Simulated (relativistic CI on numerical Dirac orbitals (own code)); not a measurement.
**Sensitivity of the levels of At⁶⁵⁺ to α and to the nuclear radius**

These numbers are calculated, not measured: Dirac-Coulomb-Breit CI, separate exchange-only KLI orbitals for each configuration, derivatives by finite differences, unscaled Slater integrals, QED left out (own radial code, finite nucleus).

CI space (outside the closed core [Ne]): 3s2.3p6.3d2, 3s2.3p5.3d3, 3s.3p6.3d3, 3s2.3p6.3d.4s, 3s2.3p6.3d.4p, 3s2.3p6.4s2. Double excitations out of closed p, d and f shells are left out; levels of such configurations are missing from the list, as are those of other unlisted configurations, and high levels can miss mixing partners.

With x = (α/α₀)² − 1 an excitation energy changes as ω = ω₀ + qx; K = 2q/ω₀ is the relative enhancement. Terms are leading LS components, so labels can repeat. The field-shift factor is F = δν/δ⟨r²⟩ for the transition from the lowest level.

Lowest level 3s2.3p6.3d2 3F_2.

| Level | ω₀ (cm⁻¹) | q (cm⁻¹) | K | F (GHz/fm²) |
| --- | --- | --- | --- | --- |
| 3s2.3p6.3d2 3P_0 | 240915 | 28080 | 0.233 | 2.48 |
| 3s2.3p6.3d2 3F_3 | 1132311 | 1.196e+06 | 2.11 | 55 |
| 3s2.3p6.3d2 3P_2 | 1235012 | 1.198e+06 | 1.94 | 53.5 |
| 3s2.3p6.3d2 1G_4 | 1267603 | 1.193e+06 | 1.88 | 55.8 |
| 3s2.3p6.3d2 3P_1 | 1287434 | 1.214e+06 | 1.89 | 53.6 |
| 3s2.3p6.3d2 3F_4 | 2342723 | 2.389e+06 | 2.04 | 110 |
| 3s2.3p6.3d2 1D_2 | 2430333 | 2.405e+06 | 1.98 | 109 |
| 3s2.3p5.3d3 3D°_2 | 2662194 | 227800 | 0.171 | 56.9 |
| 3s2.3p6.3d2 1S_0 | 2673215 | 2.408e+06 | 1.8 | 113 |
| 3s2.3p5.3d3 5D°_1 | 2722670 | 256300 | 0.188 | 58.1 |
| 3s2.3p5.3d3 3P°_0 | 2754149 | 240400 | 0.175 | 58 |
| 3s2.3p5.3d3 3F°_3 | 2761966 | 219200 | 0.159 | 57.5 |
| 3s2.3p5.3d3 5F°_3 | 3701182 | 1.41e+06 | 0.762 | 111 |

At this charge energies of transitions that change n are usually good to better than 1 %, and those within a shell (Δn = 0) to a few per cent.
